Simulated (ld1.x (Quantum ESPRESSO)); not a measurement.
Transferability test, TM potential for Ti (Z = 22)

ld1.x (Quantum ESPRESSO) 7.5 input, shortened:

```
&input
   title='Ti', zed=22., rel=1, dft='PZ', iswitch=3,
   config='[Ar] 3d2 4s2 4p0'
 /
 &inputp
   pseudotype=2, tm=.true., lloc=2,
   nlcc=.true., new_core_ps=.true.
 /
3
4S  1  0   2.00   0.00  3.05  3.05  0.0
3P  2  1   6.00   0.00  1.55  1.55  0.0
3D  3  2   2.00   0.00  2.15  2.15  0.0
 &test
   configts(1)='3p6 3d2 4s2 4p0'
 /
```

Energies are relative to the spin-unpolarised reference configuration 3p6 3d2 4s2 4p0; without spin polarisation the order of configurations can differ from experiment. Spin-polarised rows fill each open shell by Hund’s rule, majority spin first.

```tsv
valence configuration	charge	ΔE all-electron (eV)	error AE − PS (meV)
3p6 3d2 4s1 4p0	+1	7.536	-1.9
3p6 3d2 4s0 4p0	+2	21.336	-23
3p6 3d1 4s0 4p0	+3	48.525	+90
3p6 3d1 4s2 4p0	+1	9.980	+44
3p6 3d1 4s2 4p1	0	4.814	-190
3p6 3d2.5 4s1.5 4p0	0	0.324	-9.4
3p6 3d2 4s1.5 4p0	+0.5	3.016	-0.3
3p6 3d2 4s2 4p0 (spin-polarised)	0	-0.670	+52
3p6 3d2 4s1 4p0 (spin-polarised)	+1	6.292	+59
```

Levels in the configuration 3p6 3d1 4s2 4p1:

```json
{"level": "3p", "all-electron (eV)": "-44.875", "pseudo (eV)": "-45.108"}
{"level": "3d", "all-electron (eV)": "-9.555", "pseudo (eV)": "-9.628"}
{"level": "4s", "all-electron (eV)": "-6.344", "pseudo (eV)": "-6.426"}
{"level": "4p", "all-electron (eV)": "-2.637", "pseudo (eV)": "-2.502"}
```

Note: ghost state, extra bound levels that the all-electron valence spectrum of the same l lacks: s at -92.6 eV. A true bound ghost makes a file unfit for plane-wave use.

Cost: the calculation behind this needed 2 s of wall time on one thread (processor not recorded).
